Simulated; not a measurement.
C₁₀H₁₄RuSi₂⁺, that is Ru(C5H4SiH3)2 with one electron fewer. Charge 1, multiplicity 2. Geometry PBE-D4/def2-SVP, that of the neutral singlet; atoms count from 1.

Cartesian coordinates in Å:
```
Ru -0.012 0.053 -0.023
C -1.545 -0.895 -1.247
Si -1.097 -1.642 -2.904
C -1.480 -1.552 0.045
C -1.794 -0.589 1.068
C -2.058 0.673 0.425
C -1.908 0.487 -0.994
H -0.542 -0.570 -3.801
H -2.289 -2.257 -3.596
H -0.067 -2.721 -2.710
H -1.230 -2.607 0.214
H -1.830 -0.784 2.147
H -2.333 1.608 0.928
H -2.043 1.263 -1.759
C 1.556 0.844 1.269
Si 1.160 1.356 3.025
C 1.923 -0.485 0.816
C 2.025 -0.472 -0.619
C 1.724 0.862 -1.074
C 1.438 1.671 0.082
H 0.126 2.449 3.006
H 2.373 1.876 3.757
H 0.629 0.173 3.787
H 2.093 -1.356 1.462
H 2.289 -1.326 -1.255
H 1.721 1.203 -2.117
H 1.173 2.735 0.068
```

In the def2 sets Ru takes a core potential; there is no spin–orbit coupling.

(1) Estimate the Mulliken populations from the PBE0/def2-SVP orbitals of the program.

(2) Where does the spin sit?

(3) And the Mayer bond orders between bonded heavy atoms (over 0.3)?

## Answers

(1) 
| atom | charge (e) | spin (α − β) | d electrons |
| --- | --- | --- | --- |
| Ru1 | -0.40 | 1.05 | 7.10 |
| C2 | -0.25 | 0.00 | – |
| Si3 | 0.42 | 0.00 | – |
| C4 | 0.04 | -0.02 | – |
| C5 | 0.04 | -0.02 | – |
| C6 | 0.04 | 0.01 | – |
| C7 | 0.05 | -0.01 | – |
| H8 | -0.04 | 0.00 | – |
| H9 | -0.01 | 0.01 | – |
| H10 | -0.04 | 0.00 | – |
| H11 | 0.11 | 0.00 | – |
| H12 | 0.11 | 0.00 | – |
| H13 | 0.12 | 0.00 | – |
| H14 | 0.11 | 0.00 | – |
| C15 | -0.24 | -0.01 | – |
| Si16 | 0.42 | 0.00 | – |
| C17 | 0.05 | -0.01 | – |
| C18 | 0.03 | 0.02 | – |
| C19 | 0.05 | -0.01 | – |
| C20 | 0.03 | -0.01 | – |
| H21 | -0.04 | 0.00 | – |
| H22 | -0.01 | 0.00 | – |
| H23 | -0.04 | 0.00 | – |
| H24 | 0.11 | 0.00 | – |
| H25 | 0.12 | 0.00 | – |
| H26 | 0.11 | 0.00 | – |
| H27 | 0.11 | 0.00 | – |
Mulliken values and Mayer orders depend strongly on the basis.

(2) Summed by element: Ru 1.05, C -0.06, Si 0.00, H 0.02, of 1 unpaired in all. Largest on single atoms: Ru1 1.05, C4 -0.02, C5 -0.02.

(3) Ru1–C2 0.46 (2.18 Å); Ru1–C4 0.49 (2.18 Å); Ru1–C5 0.48 (2.19 Å); Ru1–C6 0.45 (2.18 Å); Ru1–C7 0.46 (2.17 Å); Ru1–C15 0.47 (2.18 Å); Ru1–C17 0.47 (2.18 Å); Ru1–C18 0.45 (2.19 Å); Ru1–C19 0.47 (2.18 Å); Ru1–C20 0.48 (2.17 Å); C2–Si3 0.89 (1.87 Å); C2–C4 1.05 (1.45 Å); C2–C7 1.08 (1.45 Å); C4–C5 1.09 (1.44 Å); C5–C6 1.07 (1.44 Å); C6–C7 1.09 (1.44 Å); C15–Si16 0.89 (1.87 Å); C15–C17 1.08 (1.45 Å); C15–C20 1.05 (1.45 Å); C17–C18 1.09 (1.44 Å); C18–C19 1.08 (1.44 Å); C19–C20 1.09 (1.44 Å).
